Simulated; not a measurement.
Reactions of CH7FOSi2 (`F[SiH2]OC[SiH3]`).

Computed with an electronic-structure code on PBE0-D4/def2-TZVP structures; ΔE is electronic, products minus reactants. CCSD(T)/CBS adds triple-zeta CCSD(T) − MP2 to the extrapolated MP2 energy (def2 sets, frozen cores). DFT in def2-TZVPP. For As, Ge outer-core shells are correlated without core-valence functions, which leaves a few kJ/mol of doubt a bond. Scalar relativity is left out up to krypton. Each species was taken in one conformer, which may not be the lowest.

```
                                                                            reaction  ωB97X-V (kJ/mol)  ωB97M-V (kJ/mol)  CCSD/CBS(def2) (kJ/mol)  CCSD(T)/CBS(def2) (kJ/mol)
`F[SiH2]OC[SiH3]` + `[OH][GeH]([OH])[OH]` → `[OH][GeH]([OH])[O][SiH3]` + `CO[SiH2]F`              -118              -117                     -122                        -119
                                              `F[SiH2]OC[SiH3]` → `C[SiH](F)[SiH2]O`               -76               -74                      -78                         -79
             `F[SiH2]OC[SiH3]` + `BN(C)[SiH2]F` → `CN([SiH2]F)[SiH2]F` + `BOC[SiH3]`                26                26                       29                          28
                           `F[SiH2]OC[SiH3]` + arsine → `[SiH3]C[AsH2]` + `O[SiH2]F`               -77               -81                      -86                         -88
                   `F[SiH2]OC[SiH3]` + `[SiH3]C=S` → `[SiH3]C[SiH2]C=S` + `O[SiH2]F`              -118              -124                     -125                        -127
```

Largest T1 diagnostic: 0.015, for `[SiH3]C=S`.

Wall-clock times of runs on species here (4 to 13 atoms): PBE0-D4/def2-TZVPP single point (13 runs), 0.35 to 11 s each on 2 to 4 threads, plus one NVIDIA H100 GPU for one of the runs; PBE0-D4/def2-TZVP vibrational analysis (9 runs), 4.7 s to 11 min each on 2 to 4 threads. They ran on AMD EPYC 7R13 or Arm Neoverse V1 (where recorded). Some hosts and some GPUs were shared with other jobs. The program was a development build.
